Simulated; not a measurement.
Species: NO, net charge 0, doublet state. 
Geometry from a B3LYP-D3(BJ)/def2-TZVP optimisation:
SMILES: [N][O]
```xyz
2

N      0.0000     0.0000    -0.6106
O      0.0000     0.0000     0.5343
```
Charge 0, spin multiplicity 2.

Basis-set convergence of Hartree-Fock and MP2 correlation energies (hartree) with the program. Correlated levels leave the core frozen; radicals and triplets are spin-unrestricted; no spin-orbit term is included. Non-relativistic.

 The program attaches cautions to coupled-cluster runs of this state: large orbital response.

| basis | functions | E(HF) | E(corr, MP2) |
|---|---|---|---|
| def2-SVP | 28 | -129.14151 | -0.31546 |
| def2-TZVPP | 62 | -129.30351 | -0.39358 |
| def2-QZVPP | 114 | … | … |

Problem. Complete the blanks.

Solution. 
- def2-QZVPP, E(HF): -129.30896
- def2-QZVPP, E(corr, MP2): -0.42376
